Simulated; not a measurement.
The inner images of a band of CH₇BFN (11 atoms, charge 0, multiplicity 1) are given out of order.

Method: RKS LDA/6-31G*.

Image 0:

```xyz
11
Properties=species:S:1:pos:R:3
B 0.089 0.127 0.192
F 0.196 -0.614 1.366
C 1.373 0.070 -0.748
H 1.500 -0.953 -1.150
H 1.312 0.741 -1.628
H 2.313 0.308 -0.206
H -0.998 -0.004 -0.377
N 0.018 1.668 0.769
H 0.908 1.901 1.240
H -0.148 2.351 0.016
H -0.742 1.743 1.463
```

Image 8:

```xyz
11
Properties=species:S:1:pos:R:3
B 0.079 0.714 -0.327
F -0.140 -0.476 1.785
C 1.418 0.060 -0.763
H 1.370 -1.039 -0.653
H 1.590 0.252 -1.841
H 2.305 0.424 -0.210
H -0.998 0.386 -0.765
N 0.080 1.832 0.552
H 0.953 2.291 0.828
H -0.749 2.410 0.704
H -0.085 0.483 1.626
```

Problem. Put them in order from the first end to the last, with their energies above the first end.
A.
```xyz
11
Properties=species:S:1:pos:R:3
B 0.055 0.157 0.129
F 0.039 -0.616 1.290
C 1.397 0.036 -0.716
H 1.513 -0.994 -1.103
H 1.435 0.707 -1.596
H 2.300 0.237 -0.098
H -0.998 0.100 -0.511
N 0.029 1.693 0.762
H 0.983 2.066 0.890
H -0.521 2.357 0.199
H -0.410 1.595 1.691
```
B.
```xyz
11
Properties=species:S:1:pos:R:3
B 0.075 0.140 0.164
F 0.125 -0.614 1.334
C 1.387 0.053 -0.730
H 1.504 -0.968 -1.138
H 1.384 0.737 -1.602
H 2.309 0.259 -0.144
H -0.999 0.042 -0.438
N 0.020 1.679 0.762
H 0.960 1.987 1.061
H -0.350 2.355 0.079
H -0.594 1.668 1.590
```
C.
```xyz
11
Properties=species:S:1:pos:R:3
B 0.041 0.441 -0.077
F -0.094 -0.373 1.384
C 1.409 0.025 -0.722
H 1.432 -1.076 -0.816
H 1.560 0.431 -1.741
H 2.285 0.323 -0.111
H -1.010 0.275 -0.658
N 0.057 1.762 0.727
H 0.935 2.299 0.732
H -0.751 2.391 0.643
H -0.042 0.842 1.576
```
D.
```xyz
11
Properties=species:S:1:pos:R:3
B 0.034 0.179 0.090
F -0.056 -0.617 1.235
C 1.403 0.022 -0.704
H 1.519 -1.023 -1.048
H 1.470 0.658 -1.608
H 2.292 0.237 -0.072
H -0.993 0.169 -0.590
N 0.040 1.703 0.772
H 0.972 2.144 0.740
H -0.654 2.345 0.365
H -0.206 1.520 1.757
```
E.
```xyz
11
Properties=species:S:1:pos:R:3
B 0.019 0.222 0.045
F -0.124 -0.586 1.186
C 1.402 0.011 -0.710
H 1.514 -1.066 -0.938
H 1.481 0.546 -1.675
H 2.288 0.285 -0.096
H -0.992 0.248 -0.656
N 0.055 1.715 0.786
H 0.942 2.227 0.666
H -0.735 2.335 0.562
H -0.027 1.401 1.766
```
F.
```xyz
11
Properties=species:S:1:pos:R:3
B 0.056 0.590 -0.194
F -0.106 -0.401 1.586
C 1.408 0.032 -0.729
H 1.402 -1.069 -0.811
H 1.578 0.421 -1.753
H 2.283 0.325 -0.116
H -1.017 0.286 -0.658
N 0.071 1.808 0.610
H 0.950 2.321 0.726
H -0.747 2.420 0.637
H -0.057 0.607 1.638
```
G.
```xyz
11
Properties=species:S:1:pos:R:3
B 0.026 0.306 -0.006
F -0.103 -0.462 1.224
C 1.407 0.013 -0.720
H 1.473 -1.085 -0.838
H 1.531 0.450 -1.728
H 2.285 0.314 -0.110
H -1.001 0.273 -0.669
N 0.053 1.744 0.768
H 0.934 2.276 0.736
H -0.755 2.369 0.647
H -0.029 1.141 1.633
```

Solution. B (+0.01 eV), A (+0.03 eV), D (+0.06 eV), E (+0.09 eV), G (+0.27 eV), C (+0.94 eV), F (+1.20 eV).

Time of the run: 2.5 min on 1 thread of Arm Neoverse V1, with other jobs on the host, peak memory 0.1 GiB.
